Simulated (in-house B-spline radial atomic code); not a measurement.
How numerical settings move a run on the fermium ion Fm³⁺, [Rn] 5f11. Computed with an all-electron radial atomic-structure program (B-spline basis): Dirac-Kohn-Sham PBE0, spherical fractional occupations, Fermi nucleus of rms radius 5.88517 fm.

Command:
```bash
python run_scf.py task.json out
```
Settings of the sound reference run:
```
Z                100
electrons        97
configuration    [Rn] 5f11
hamiltonian      dirac
method           pbe0
spin_polarised   False
nucleus          fermi
rms_radius       5.885172
mass_number      257
atomic_mass      257.0951
speed_of_light   137.036
knot_spacing     0.22
spline_order     8
gauss_points     12
box_radius       16.22
max_iterations   70
damping          0.5
damped_steps     3
diis_vectors     10
tolerance        1e-08
start            Thomas-Fermi
```

Run time, properties included: 2 s on 1 thread of Arm Neoverse V1 (shared host).

It converges in 11 iterations to -34876.447689 hartree, with 5f7/2 at -34.9509 eV. The other runs change the listed settings, some to values that make no sense; their results aren't properties of the atom or ion. Radii are in bohr (the nuclear one in fm), a minus after a letter asks for a j subshell, and «unchanged» means within 1e-8 hartree. The run stops when the residual is below 10 × tolerance × max(1, Z/10), or a noise floor if that is larger, and the energy moves by less than 1e-8 × √|E| hartree; so very loose and very tight tolerances often act alike.

```tsv
changed settings	outcome
max_iterations = 12, tolerance = 1e-06	converged in 10 iterations, energy unchanged, 5f7/2 level +1.2e-04 eV
knot_spacing = 1.4	converged in 9 iterations, energy +1.55e+03 hartree from the reference, 5f7/2 level -8.3e+01 eV (the program warns: 5f7/2 reaches the box edge; 2s1/2 reaches the box edge)
tolerance = 1e-05	converged in 8 iterations, energy +3.55e-06 hartree from the reference, 5f7/2 level -3.3e-02 eV
method = hf, speed_of_light = 75.01351	stopped with error: Z/c is past the critical charge
knot_spacing = 1	converged in 10 iterations, energy +8.50e+02 hartree from the reference, 5f7/2 level -5.3e+01 eV (the program warns: 5f7/2 reaches the box edge; 2s1/2 reaches the box edge)
knot_spacing = 0.55	converged in 11 iterations, energy +7.42e+00 hartree from the reference, 5f7/2 level -2.7e-01 eV (the program warns: 5s1/2 reaches the box edge)
damped_steps = 8	converged in 14 iterations, energy unchanged, 5f7/2 level +1.8e-05 eV
knot_spacing = 0.1	converged in 10 iterations, energy -1.03e-05 hartree from the reference, 5f7/2 level +1.1e-04 eV
damped_steps = 30	converged in 19 iterations, energy unchanged, 5f7/2 level +3.5e-06 eV
knot_spacing = 0.75, gauss_points = 4, box_radius = 4.87, max_iterations = 100	converged in 10 iterations, energy +3.12e+01 hartree from the reference, 5f7/2 level -2.1e-02 eV (the program warns: 5f7/2 reaches the box edge; 2s1/2 reaches the box edge)
gauss_points = 6, first_knot = 0.0001, max_iterations = 100, diis_vectors = 1, tolerance = 0.0001	not converged after 100 iterations, last residual 2.7e+00, last energy +2.92e+02 hartree from the reference
damped_steps = 1	converged in 11 iterations, energy unchanged, 5f7/2 level +4.2e-06 eV
knot_spacing = 0.15	converged in 10 iterations, energy -1.08e-05 hartree from the reference, 5f7/2 level +1.1e-04 eV
knot_spacing = 0.75	converged in 10 iterations, energy +6.23e+01 hartree from the reference, 5f7/2 level -1.3e+00 eV (the program warns: 3s1/2 reaches the box edge; 3p1/2 reaches the box edge)
```

What happens with knot_spacing = 0.4?

Converged in 11 iterations, energy +5.15e-02 hartree from the reference, 5f7/2 level -5.2e-03 eV.

What happens with electrons = 100, configuration = [Rn] 5f11 7s3, max_iterations = 100?

Stopped with error: shell 7s holds at most 2 electrons.

What happens with gauss_points = 3, first_knot = 0.01, max_iterations = 60, tolerance = 1e-10?

Converged in 12 iterations, energy -5.17e+04 hartree from the reference, 5f7/2 level +3.9e+00 eV.

What happens with electrons = 98, configuration = [Rn] 5f11 7p-1, max_iterations = 60?

Converged in 10 iterations to -34877.0259 hartree, a different physical problem (warning: 7p1/2 reaches the box edge).
